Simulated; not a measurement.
Z-matrix (Å, degrees):
```
C
Si 1 1.857
Se 1 2.010 2 70.3
F 1 1.361 2 119.8 3 -108.0
H 1 1.086 2 123.5 3 102.6
H 2 1.480 1 119.9 3 -107.8
H 2 1.478 1 116.6 3 108.5
```

Charge 0, multiplicity 1.

Question: List the B3LYP/def2-TZVPP orbital energies in eV. (Estimate.)

Answer: The calculation gave: Occupied: -12350.98, -1799.91, -1580.31, -1418.48, -1418.45, -1418.40, -671.88, -279.79, -212.61, -156.68, -156.59, -156.42, -144.43, -99.78, -99.73, -99.71, -57.46, -57.45, -57.30, -57.23, -57.20, -33.28, -21.03, -17.17, -14.87, -14.24, -12.77, -12.56, -10.45, -10.28, -8.29, -7.72, -6.85. Lowest empty: -1.06, -0.63, 0.54, 0.66, 1.00, 2.25, 2.81, 3.53.

B3LYP here is the variant with VWN-RPA as its local correlation; programs differ in this.
